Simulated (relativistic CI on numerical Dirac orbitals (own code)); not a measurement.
**Level scheme of Fl XXXIX**

Method of calculation: Dirac-Coulomb-Breit CI, orbitals from a KLI potential per configuration, QED by a radiative potential, unscaled Slater integrals (own radial code, finite nucleus).

Configurations in the expansion (outside the closed core [Kr] 4d10 4f14): 5s2.5p6.5d8, 5s2.5p6.5d7.5f, 5s2.5p5.5d9, 5s2.5p6.5d7.5g, 5s2.5p6.5d7.6s, 5s2.5p5.5d8.5f, 5s.5p6.5d9, 5s2.5p6.5d6.5f.6s, 5s2.5p6.5d7.6p, 5s2.5p5.5d8.5g, 5s.5p6.5d8.5f, 5s2.5p6.5d6.6s.6p, 5s2.5p6.5d7.6d, 5s2.5p5.5d8.6s, 5s2.5p6.5d6.5g.6p, 5s2.5p6.5d6.6s2, 5s2.5p6.5d5.5f.6s2, 5s2.5p6.5d5.5g.6s2, 5s2.5p5.5d6.5f.6s2, 5p6.5d10, 5p5.5d10.5f, 5p6.5d9.6s, 5p5.5d10.6s, 5p5.5d9.5f.6s. Double excitations out of closed p, d and f shells are left out; levels of such configurations are missing from the list, as are those of other unlisted configurations, and high levels can miss mixing partners. These lack a partner that the ground configuration has and come out too high: 5s2.5p5.5d8.5g.

The lowest level is 5s2.5p6.5d8 3F_4, with 84 % of that term; Hund's rules for 5s2.5p6.5d8 give 3F with J = 4, in agreement.

```
No.   Configuration  Term  J  E (cm⁻¹)    %     Next component (%)  Landé g
  1     5s2.5p6.5d8    3F  4         0   84                  16 1G    1.206
  2     5s2.5p6.5d8    1D  2     24193   48                  43 3P    1.187
  3     5s2.5p6.5d8    1S  0     86375   52                  47 3P         
  4     5s2.5p6.5d8    3F  3    334784  100                           1.079
  5     5s2.5p6.5d8    3P  2    360489   50                  29 3F    1.153
  6     5s2.5p6.5d8    3P  1    370882   99                           1.497
  7     5s2.5p6.5d8    1G  4    374773   84                  16 3F    1.036
  8     5s2.5p6.5d8    3F  2    690678   63                  31 1D    0.814
  9     5s2.5p6.5d8    3P  0    759950   52                  47 1S         
 10  5s2.5p6.5d7.5f   3G°  4   1697288   28                 16 5F°    1.128
 11  5s2.5p6.5d7.5f   3D°  3   1703878   20                 17 3F°    1.261
 12  5s2.5p6.5d7.5f   5G°  5   1707256   28                 22 3G°    1.165
 13  5s2.5p6.5d7.5f   3P°  2   1712574   20                 18 5P°    1.419
 14  5s2.5p6.5d7.5f   3F°  2   1719109   34                 20 3D°    1.052
 15  5s2.5p6.5d7.5f   3H°  6   1724104   24                 22 5H°    1.128
 16  5s2.5p6.5d7.5f   3I°  7   1727980   32                 21 3K°    1.090
 17  5s2.5p6.5d7.5f   3D°  1   1731398   57                 12 5D°    0.747
 18  5s2.5p6.5d7.5f   3G°  4   1741596   30                 20 1G°    1.056
 19  5s2.5p6.5d7.5f   3F°  3   1749953   30                 30 3G°    1.012
 20     5s2.5p5.5d9   3F°  4   1754334   80  11 5s2.5p6.5d7.5f 3F°    1.228
 21     5s2.5p5.5d9   1D°  2   1757838   28                 22 3P°    1.172
 22  5s2.5p6.5d7.5f   3P°  0   1763798   61                 32 5D°         
 23     5s2.5p5.5d9   3D°  3   1776286   28  20 5s2.5p6.5d7.5f 3D°    1.169
 24  5s2.5p6.5d7.5f   3F°  3   1783887   33                 17 3G°    1.057
 25  5s2.5p6.5d7.5f   3H°  5   1786457   24                 20 1H°    1.067
 26  5s2.5p6.5d7.5f   3P°  1   1789668   32                 29 3D°    1.013
 27  5s2.5p6.5d7.5f   3H°  6   1794262   45                 28 5G°    1.167
 28  5s2.5p6.5d7.5f   3G°  4   1797397   29                 20 3H°    1.053
 29  5s2.5p6.5d7.5f   3D°  2   1798777   29                 23 3F°    1.011
 30  5s2.5p6.5d7.5f   5I°  8   1798907   53                 39 3K°    1.180
 31  5s2.5p6.5d7.5f   3I°  7   1812722   42                 41 5H°    1.175
 32  5s2.5p6.5d7.5f   3D°  2   1815939   34                 23 1D°    1.145
 33  5s2.5p6.5d7.5f   3G°  5   1835322   49                 20 3H°    1.150
 34  5s2.5p6.5d7.5f   3F°  4   1853209   36                 23 1G°    1.136
 35     5s2.5p5.5d9   1P°  1   1854410   34                 23 3P°    1.190
 36  5s2.5p6.5d7.5f   3H°  6   1866236   51                 27 5G°    1.177
 37  5s2.5p6.5d7.5f   3F°  4   1884089   42                 15 1G°    1.171
 38     5s2.5p5.5d9   3D°  3   1884756   21  18 5s2.5p6.5d7.5f 3D°    1.285
 39  5s2.5p6.5d7.5f   3P°  2   1891878   29                 21 1D°    1.184
 40  5s2.5p6.5d7.5f   3F°  4   1906744   18                 18 3G°    1.179
 41  5s2.5p6.5d7.5f   3G°  5   1906939   42                 21 5F°    1.161
 42  5s2.5p6.5d7.5f   3H°  5   1912475   23                 18 3G°    1.122
 43  5s2.5p6.5d7.5f   3D°  3   1913845   37                 18 1F°    1.173
 44  5s2.5p6.5d7.5f   3P°  1   1918129   30                 24 3D°    1.329
 45  5s2.5p6.5d7.5f   3D°  2   1921597   30                 18 3F°    1.115
```

Energies count from the lowest computed level; ° marks odd parity.

The mean weight of the leading LS term, summed over parents, in these 45 levels is 42 %, and that of the leading jj configuration (from the same eigenvectors) 88 %, so jj coupling describes them better and the LS labels are nominal.

At this charge energies of transitions that change n are usually good to better than 1 %, and those within a shell (Δn = 0) to a few per cent. Terms inside the open d or f shell come out 10 to 20 % too wide with unscaled integrals.

LS names give the leading component of a level, which can be under half, so a name can repeat, a term be missing and a line seem to break the LS rules.

Timing: the calculation behind this took 13 s on one thread of Arm Neoverse V2. The host was shared with other jobs, which can slow a run.
